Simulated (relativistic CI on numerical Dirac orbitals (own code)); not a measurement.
**Electric-dipole transitions in Md46+**

These numbers are calculated, not measured: Dirac-Coulomb-Breit CI, orbitals from a KLI potential per configuration, a model potential for QED, unscaled Slater integrals (own radial code, finite nucleus).

Configuration list (outside the closed core [Ar] 3d10): 4s2 4p6 4d10 4f9, 4s2 4p6 4d9 4f10, 4s2 4p6 4d8 4f11, 4s2 4p6 4d10 4f8 5s, 4s2 4p5 4d10 4f10, 4s2 4p6 4d10 4f7 5s2, 4s2 4p6 4d10 4f8 5p, 4s2 4p6 4d10 4f8 5d, 4s 4p6 4d10 4f10, 4p6 4d10 4f11, 4s 4p5 4d10 4f11, 4p6 4d10 4f9 5s2. Levels of other configurations are missing.

```
λ vac (Å)                           Lower                           Upper   A (s⁻¹)        gf  Branching (%)
   28.673   4s2 4p6 4d10 4f9 4I°_15/2 [1]  4s2 4p6 4d9 4f10 4I_15/2 [339]  1.12e+12  2.20e+00           63.7
   28.733    4s2 4p6 4d10 4f9 4F°_9/2 [2]  4s2 4p6 4d9 4f10 4G_11/2 [378]  4.19e+11  6.23e-01           14.2
   28.757   4s2 4p6 4d10 4f9 4I°_15/2 [1]  4s2 4p6 4d9 4f10 6H_15/2 [330]  1.38e+12  2.74e+00           90.1
   28.803   4s2 4p6 4d10 4f9 4G°_11/2 [3]  4s2 4p6 4d9 4f10 4H_11/2 [386]  3.20e+11  4.78e-01           65.4
   28.845   4s2 4p6 4d10 4f9 4G°_11/2 [3]  4s2 4p6 4d9 4f10 4G_11/2 [378]  2.34e+12  3.50e+00           79.1
   28.862    4s2 4p6 4d10 4f9 2P°_3/2 [4]   4s2 4p6 4d9 4f10 2D_3/2 [398]  1.04e+12  5.20e-01           64.1
   28.890   4s2 4p6 4d10 4f9 4I°_15/2 [1]  4s2 4p6 4d9 4f10 4I_15/2 [311]  1.43e+12  2.86e+00           86.0
   28.965    4s2 4p6 4d10 4f9 4F°_9/2 [2]   4s2 4p6 4d9 4f10 2G_9/2 [338]  3.97e+11  5.00e-01           60.3
   28.987    4s2 4p6 4d10 4f9 2P°_3/2 [4]   4s2 4p6 4d9 4f10 4D_3/2 [377]  1.03e+12  5.18e-01           75.1
   29.149    4s2 4p6 4d10 4f9 4F°_9/2 [2]   4s2 4p6 4d9 4f10 4G_9/2 [314]  1.87e+12  2.39e+00           91.1
   29.192    4s2 4p6 4d10 4f9 2P°_3/2 [4]   4s2 4p6 4d9 4f10 2D_5/2 [340]  2.34e+12  1.79e+00           96.9
   29.549   4s2 4p6 4d10 4f9 4G°_11/2 [3]  4s2 4p6 4d9 4f10 4H_13/2 [290]  8.17e+11  1.50e+00           88.9
   29.617    4s2 4p6 4d10 4f9 2F°_7/2 [6]   4s2 4p6 4d9 4f10 2G_9/2 [357]  7.58e+11  9.97e-01           62.9
   29.718    4s2 4p6 4d10 4f9 2D°_5/2 [5]   4s2 4p6 4d9 4f10 2F_7/2 [323]  1.09e+12  1.16e+00           79.3
   29.778    4s2 4p6 4d10 4f9 4F°_9/2 [2]  4s2 4p6 4d9 4f10 4G_11/2 [262]  1.11e+12  1.77e+00           65.3
   29.899   4s2 4p6 4d10 4f9 4G°_11/2 [3]  4s2 4p6 4d9 4f10 4G_11/2 [262]  5.74e+11  9.23e-01           33.8
   30.358  4s2 4p6 4d10 4f9 4M°_21/2 [14]  4s2 4p6 4d9 4f10 4N_23/2 [360]  2.89e+11  9.59e-01           93.8
   30.426   4s2 4p6 4d10 4f9 4G°_11/2 [3]  4s2 4p6 4d9 4f10 4H_13/2 [236]  2.96e+11  5.76e-01           94.0
   30.628   4s2 4p6 4d10 4f9 4I°_15/2 [1]  4s2 4p6 4d9 4f10 4K_17/2 [213]  9.27e+11  2.35e+00           98.2
   30.756  4s2 4p6 4d10 4f9 4L°_19/2 [16]  4s2 4p6 4d9 4f10 4M_21/2 [308]  3.97e+11  1.24e+00           92.9
```

Terms are leading LS components. Brackets give the number of a level in order of energy, since labels repeat. The list gives strong lines, with weight on those to low levels, without lines whose two gauges differ by over a factor of 2.5, among the lowest 400 of 9660 levels, so that lines to higher ones, which can be the strongest, are missing. Levels whose partners in the same complex of configurations lie outside the list can be far off, and so can their lines. Rates are taken at the computed energies, electric ones in the length gauge.

At this charge energies of transitions that change n are usually good to better than 1 %, and those within a shell (Δn = 0) to a few per cent.

LS names give the leading component of a level, which can be under half, so a name can repeat, a term be missing and a line seem to break the LS rules.

The calculation behind this took 13 s of wall time on one thread (processor not recorded).
